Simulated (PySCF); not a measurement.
C4H12Al2Cl2, singlet, at a GFN2-xTB geometry (such geometries of metal compounds can be far from the true shape); CAMB3LYP/STO-3G (PySCF).

Here is a job for PySCF.
```python
from pyscf import gto, scf, dft

mol = gto.Mole()
mol.atom = '''
    Al    1.598550   -0.030573    0.004640
    Al   -1.613369    0.001555    0.004729
    Cl    0.007310    1.527782   -0.003867
    C     2.389943   -0.031380    1.827676
    H     3.011982   -0.915116    2.000758
    H     1.655908   -0.009313    2.641937
    H     3.048602    0.828156    1.986199
    C     2.391369   -0.040965   -1.817664
    H     3.037697   -0.909686   -1.976288
    H     3.026068    0.833939   -1.989833
    H     1.657377   -0.052052   -2.632178
    Cl   -0.022529   -1.556797    0.011291
    C    -2.405116    0.017061    1.827479
    H    -3.052917   -0.848742    1.996461
    H    -3.038505    0.894836    1.988878
    H    -1.671458    0.014529    2.642337
    C    -2.410442   -0.002960   -1.815679
    H    -3.061301   -0.869066   -1.970917
    H    -1.680285   -0.017792   -2.633478
    H    -3.042230    0.874391   -1.985472
'''
mol.basis = 'sto-3g'
mol.charge = 0
mol.spin = 0
mol.verbose = 4
mol.build()

mf = dft.RKS(mol)
mf.xc = 'camb3lyp'
mf.kernel()
```

The log (banner, timings and long lists left out):

```
PySCF version 2.14.0

[INPUT] verbose = 4
[INPUT] num. atoms = 20
[INPUT] num. electrons = 96
[INPUT] charge = 0
[INPUT] spin (= nelec alpha-beta = 2S) = 0
[INPUT] symmetry False subgroup None
[INPUT] Mole.unit = angstrom
[INPUT] Symbol           X                Y                Z      unit          X                Y                Z       unit  Magmom
[INPUT]  1 Al     1.598550000000  -0.030573000000   0.004640000000 AA    3.020821696423  -0.057774596806   0.008768329218 Bohr   0.0
[INPUT]  2 Al    -1.613369000000   0.001555000000   0.004729000000 AA   -3.048825547863   0.002938524124   0.008936514843 Bohr   0.0
[INPUT]  3 Cl     0.007310000000   1.527782000000  -0.003867000000 AA    0.013813897971   2.887089558040  -0.007307570924 Bohr   0.0
[INPUT]  4 C      2.389943000000  -0.031380000000   1.827676000000 AA    4.516337723321  -0.059299605789   3.453807084441 Bohr   0.0
[INPUT]  5 H      3.011982000000  -0.915116000000   2.000758000000 AA    5.691821072120  -1.729318612207   3.780884661533 Bohr   0.0
[INPUT]  6 H      1.655908000000  -0.009313000000   2.641937000000 AA    3.129212607476  -0.017599019398   4.992537368355 Bohr   0.0
[INPUT]  7 H      3.048602000000   0.828156000000   1.986199000000 AA    5.761022842801   1.564988028415   3.753372138885 Bohr   0.0
[INPUT]  8 C      2.391369000000  -0.040965000000  -1.817664000000 AA    4.519032472775  -0.077412630693  -3.434887146481 Bohr   0.0
[INPUT]  9 H      3.037697000000  -0.909686000000  -1.976288000000 AA    5.740415379413  -1.719057399351  -3.734643063264 Bohr   0.0
[INPUT] 10 H      3.026068000000   0.833939000000  -1.989833000000 AA    5.718439754310   1.575916314594  -3.760239403622 Bohr   0.0
[INPUT] 11 H      1.657377000000  -0.052052000000  -2.632178000000 AA    3.131988615153  -0.098364024236  -4.974095531105 Bohr   0.0
[INPUT] 12 Cl    -0.022529000000  -1.556797000000   0.011291000000 AA   -0.042573639860  -2.941919961545   0.021336897672 Bohr   0.0
[INPUT] 13 C     -2.405116000000   0.017061000000   1.827479000000 AA   -4.545010537809   0.032240617411   3.453434808394 Bohr   0.0
[INPUT] 14 H     -3.052917000000  -0.848742000000   1.996461000000 AA   -5.769177011029  -1.603889930416   3.772764508375 Bohr   0.0
[INPUT] 15 H     -3.038505000000   0.894836000000   1.988878000000 AA   -5.741942278122   1.690994966401   3.758434715173 Bohr   0.0
[INPUT] 16 H     -1.671458000000   0.014529000000   2.642337000000 AA   -3.158597848713   0.027455830864   4.993293258805 Bohr   0.0
[INPUT] 17 C     -2.410442000000  -0.002960000000  -1.815679000000 AA   -4.555075219149  -0.005593589329  -3.431136040124 Bohr   0.0
[INPUT] 18 H     -3.061301000000  -0.869066000000  -1.970917000000 AA   -5.785020474857  -1.642296724171  -3.724493344249 Bohr   0.0
[INPUT] 19 H     -1.680285000000  -0.017792000000  -2.633478000000 AA   -3.175278461215  -0.033622007208  -4.976552175067 Bohr   0.0
[INPUT] 20 H     -3.042230000000   0.874391000000  -1.985472000000 AA   -5.748981507936   1.652359515785  -3.751998307992 Bohr   0.0

nuclear repulsion = 732.491303078922
number of shells = 44
number of NR pGTOs = 204
number of NR cGTOs = 68
basis = sto-3g
ecp = {}

******** <class 'pyscf.dft.rks.RKS'> ********
method = RKS
initial guess = minao
damping factor = 0
level_shift factor = 0
DIIS = <class 'pyscf.scf.diis.CDIIS'>
diis_start_cycle = 1
diis_space = 8
diis_damp = 0
SCF conv_tol = 1e-09
SCF conv_tol_grad = None
SCF max_cycles = 50
direct_scf = True
direct_scf_tol = 1e-13
XC library pyscf.dft.libxc version 7.1.2
    S. Lehtola, C. Steigemann, M. J. T. Oliveira, and M. A. L. Marques,  SoftwareX 7, 1–5 (2018)
XC functionals = camb3lyp
    T. Yanai, D. P. Tew, and N. C. Handy,  Chem. Phys. Lett. 393, 51 (2004)
radial grids:
    Treutler-Ahlrichs [JCP 102, 346 (1995); DOI:10.1063/1.469408] (M4) radial grids

becke partition: Becke, JCP 88, 2547 (1988); DOI:10.1063/1.454033
pruning grids: <function nwchem_prune>
grids dens level: 3
symmetrized grids: False
atomic radii adjust function: <function treutler_atomic_radii_adjust>
small_rho_cutoff = 0
Set gradient conv threshold to 3.16228e-05
Initial guess from minao.
tot grids = 250288
init E= -1546.74057193436
  HOMO = -0.373517765661144  LUMO = 0.0364994553019378  gap/eV = 11.15714
cycle= 1 E= -1547.2293990889  delta_E= -0.489  |g|= 0.486  |ddm|= 5.01
  HOMO = -0.234674310850692  LUMO = 0.241262662549079  gap/eV = 12.95090
cycle= 2 E= -1547.28605366574  delta_E= -0.0567  |g|= 0.29  |ddm|= 1.12
  HOMO = -0.264888231002885  LUMO = 0.249563348778734  gap/eV = 13.99894
cycle= 3 E= -1547.31187890561  delta_E= -0.0258  |g|= 0.0234  |ddm|= 0.421
  HOMO = -0.263974955742105  LUMO = 0.24942591367078  gap/eV = 13.97035
cycle= 4 E= -1547.31208263526  delta_E= -0.000204  |g|= 0.00421  |ddm|= 0.0422
  HOMO = -0.26504267917513  LUMO = 0.248299800930134  gap/eV = 13.96876
cycle= 5 E= -1547.31209096421  delta_E= -8.33e-06  |g|= 0.000493  |ddm|= 0.00976
  HOMO = -0.264864985052445  LUMO = 0.248581372989753  gap/eV = 13.97159
cycle= 6 E= -1547.31209107276  delta_E= -1.09e-07  |g|= 2.74e-05  |ddm|= 0.00115
  HOMO = -0.264862249013636  LUMO = 0.24858083224471  gap/eV = 13.97150
cycle= 7 E= -1547.31209107333  delta_E= -5.69e-10  |g|= 3.83e-06  |ddm|= 8.81e-05
  HOMO = -0.264863035772287  LUMO = 0.248579444028111  gap/eV = 13.97148
Extra cycle  E= -1547.31209107334  delta_E= -8.64e-12  |g|= 1.55e-06  |ddm|= 9.86e-06
converged SCF energy = -1547.31209107334
```
